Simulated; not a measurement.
All-electron atom: the radon ion Rn54+ in [Ar] 3d10 4s2 4p2. All-electron calculation, Dirac Kohn-Sham, relativistic LDA (MacDonald-Vosko exchange, VWN5 correlation), spin-unpolarised, spherical densities, finite nucleus; open shells fill j = l - 1/2 first; Fermi nuclear charge, rms radius 5.6915 fm. Program: a radial shooting solver on a logarithmic mesh with Libxc functionals.

Spin-orbit splittings of the eigenvalues, e(l+1/2) - e(l-1/2), with zeta = 2 splitting/(2l+1) and mean radii in bohr:

| shell | occ. | splitting (eV) | zeta (eV) | <r> j=l-1/2 | <r> j=l+1/2 |
|---|---|---|---|---|---|
| 2p | 6 | 2720 | 1813 | 0.05116 | 0.06048 |
| 3p | 6 | 641.7 | 427.8 | 0.1509 | 0.1667 |
| 3d | 10 | 137.4 | 54.96 | 0.1438 | 0.1485 |
| 4p | 2 | 220.6 | 147.1 | 0.3126 | 0.3349 |

The calculation behind this needed 0.09 s (wall time) on one thread (processor not recorded).
